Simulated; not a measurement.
Reactions of CH6BFGe (`C[BH][GeH2][F]`).

Program: an electronic-structure code. Geometries: PBE0-D4/def2-TZVP. ΔE: electronic, gas phase. CCSD(T)/CBS adds triple-zeta CCSD(T) − MP2 to the extrapolated MP2 energy (def2 sets, frozen cores). This one scheme is used for every species. DFT in def2-TZVPP. For As, Ga, Ge outer-core shells are correlated without core-valence functions, which leaves a few kJ/mol of doubt a bond. Scalar relativity is left out up to krypton. One conformer a species, not always the lowest.

```csv
reaction,ωB97M-V (kJ/mol),PBE0-D4 (kJ/mol)
`C[BH][GeH2][F]` + `[OH][GaH2]` → `CBO` + `[F][GeH2][GaH2]`,-121,-122
`C[BH][GeH2][F]` + `FBS` → `F[BH][GeH2][F]` + `CBS`,-4,-4
`C[BH][GeH2][F]` + H–F → `[F][GeH2][F]` + `BC`,-79,-65
`C[BH][GeH2][F]` + `B[CH2][GaH][CH3]` → `C[BH][GaH][CH3]` + `B[CH2][GeH2][F]`,29,30
`C[BH][GeH2][F]` + `[NH2][AlH][SiH2][SiH2]Cl` → `[NH2][AlH][GeH2][F]` + `CB[SiH2][SiH2]Cl`,-6,-4
`C[BH][GeH2][F]` + `[SiH3]C[AsH2]` → `[BH2][GeH2][F]` + `C[AsH]C[SiH3]`,43,45
`C[BH][GeH2][F]` + H₂S → `CBS` + `[F][GeH3]`,-106,-106
`C[BH][GeH2][F]` + acetic acid → `CBOC(C)=O` + `[F][GeH3]`,-122,-112
`C[BH][GeH2][F]` + `[OH][GeH2][OH]` → `[OH][GeH2][GeH2][F]` + `CBO`,-139,-141
`C[BH][GeH2][F]` + `[NH2][ZnH]` → `C[NH][ZnH]` + `[BH2][GeH2][F]`,104,104
```

(1) Give the CCSD(T)/CBS values in the same order. (Estimate.)

Largest T1 diagnostic: 0.016, for `[NH2][ZnH]`.

Results:

(1) The calculation gave: -112, -3, -68, 29, -2, 38, -102, -119, -132, 103 kJ/mol.

Wall times of runs on species here (2 to 13 atoms): PBE0-D4/def2-TZVPP single point (27 runs), 0.15 to 6 s each; wB97M-V/def2-TZVPP single point (27 runs), 0.55 to 20 s each; PBE0-D4/def2-TZVP relaxation (27 runs), 0.6 to 80 s each; PBE0-D4/def2-TZVP vibrational analysis (20 runs), 1.2 s to 3.7 min each. They ran on 2 to 4 threads of various AMD EPYC, Arm Neoverse and Intel Xeon processors (where recorded). Some hosts were shared, and the program was a development build.
